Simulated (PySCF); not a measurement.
Structure problem from calculated spectra and properties.

Formula: C4H11NSi.

- 1H NMR: chemical shifts (computed TMS as zero) by class: 5.15 (1 H), 3.29 (1 H), 3.10 (1 H), 1.94 (1 H), 1.70 (1 H), 0.81 (1 H), 0.78 (1 H), 0.23 (1 H), 0.10 (3 H) ppm [GIAO PBE/pcSseg-1]
- Valence photoelectron: vertical ionisation energy: 8.47 eV [ΔSCF wB97X-D/def2-SVPD]
- Rotational structure: rotational constants A, B, C: 4.733, 2.290, 1.890 GHz [PBE0-D3(BJ)/def2-SVP]
- NMR, other nuclei: isotropic shieldings of nuclei other than C and H, by class: 221 (1 N), 338 (1 Si) ppm [GIAO PBE/pcSseg-1]
- Dipole: 0.47 D [wB97X-D/def2-SVPD]
- 13C NMR: chemical shifts (computed TMS as zero) by class: 51.5 (1 C), 29.6 (1 C), 12.5 (1 C), 1.6 (1 C) ppm [GIAO PBE/pcSseg-1]
- Polarisability: 79.8 au [wB97X-D/def2-SVPD]
- Triplet: lowest triplet excitation (Tamm–Dancoff): 6.02 eV [TDA wB97X-D/def2-SVPD]
- UV, strongest line: among the 10 lowest singlet transitions: S9 at 8.44 eV (147 nm, f = 0.088) [TDDFT wB97X-D/def2-SVPD]
- XPS: Si2p3/2 106.1, C1s 289.8, C1s 289.8, C1s 290.5, C1s 291.2, N1s 403.9, Si1s 1846.0 eV [ΔSCF SCAN, pcX-2 on the ionised atom, pcseg-1 elsewhere, spin-free X2C, 2p3/2 from a spin–orbit splitting computed afterwards within the 2p shell]

Gas-phase values; electronic properties from PySCF, density fitting. Levels stand in brackets. Isolated species at its PBE0-D3(BJ)/def2-SVP geometry (one conformer only). NMR values are class means; diastereotopic atoms form classes of their own.

Q: Give a SMILES that accounts for the data.

A: Numbering: `[CH3:1][Si@H:2]1[CH2:3][CH2:4][CH2:5][NH:6]1`. Its formula, C4H11NSi, gives 1 degree of unsaturation: 1 ring and 0 π bonds in the structure found. 4 carbons fall into 4 classes; from least to most shielded: ring sp3 carbon bound to nitrogen [C5] (51.5 ppm), ring CH2 carbon [C4] (29.6 ppm), ring sp3 carbon bound to silicon [C3] (12.5 ppm), Si-methyl carbon [C1] (1.6 ppm). Hydrogen classes from least to most shielded: 1 H on an SiH silicon, Si2 (5.15 ppm), 1 H on an sp3 carbon bound to nitrogen, C5 (3.29 ppm), 1 H on an sp3 carbon bound to nitrogen, C5 (3.10 ppm), 1 H on a ring CH2 carbon, C4 (1.94 ppm), 1 H on a ring CH2 carbon, C4 (1.70 ppm), 1 H on an sp3 carbon bound to silicon, C3 (0.81 ppm), 1 H on an sp3 carbon bound to silicon, C3 (0.78 ppm), 1 H on a silicon-bound nitrogen, N6 (0.23 ppm), 3 H on an Si-methyl carbon, C1 (0.10 ppm). The other shieldings belong to: 221 ppm, silicon-bound nitrogen [N6]; 338 ppm, SiH silicon [Si2]. The core levels belong to: Si2p3/2 106.1 eV, SiH silicon [Si2]; C1s 289.8 eV, sp3 carbon bound to silicon [C3]; C1s 289.8 eV, Si-methyl carbon [C1]; C1s 290.5 eV, ring CH2 carbon [C4]; C1s 291.2 eV, sp3 carbon bound to nitrogen [C5]; N1s 403.9 eV, silicon-bound nitrogen [N6]; Si1s 1846.0 eV, SiH silicon [Si2]. The first electron is taken from the HOMO, whose largest Löwdin shares are 0.55 on the silicon-bound nitrogen, 0.12 on the sp3 carbon bound to nitrogen, 0.09 on the SiH silicon and 0.06 on a methylene hydrogen. The optimised geometry has point group C1 and is an asymmetric top. Structure: `C[Si@@H]1NCCC1`. Computed isomers that give other values at the same levels: `CN1CCC[SiH2]1` (core binding energies: Si2p3/2 106.4, C1s 290.0, C1s 290.6, C1s 291.2, C1s 291.4, N1s 403.9, Si1s 1846.2 eV); `CN([SiH3])C1CC1` (rotational constant A: 4.450 GHz; this holds for the one conformer computed); `CN[C@@H]1CC[SiH2]1` (static isotropic polarisability: 82.9 au). The assignments are read from this structure; whether some other isomer fits the data as well wasn't checked. The mirror image fits equally.

Cost: 7 timed runs behind this (inputs of 17 atoms) needed 24 s to 2.8 min of wall time each (median 70 s), on one thread of AMD EPYC 9R45 or Intel Xeon at 2.5 GHz (where recorded). Among them: PBE/pcSseg-1 NMR shielding, 24 s; PBE0-D3(BJ)/def2-SVP geometry optimisation (2 runs), 37 to 73 s each; TDDFT wB97X-D/def2-SVPD (2 runs), 80 s to 2.8 min each. The times give a sense of scale, and aren't a controlled comparison. Some hosts were shared, so the times are rough.
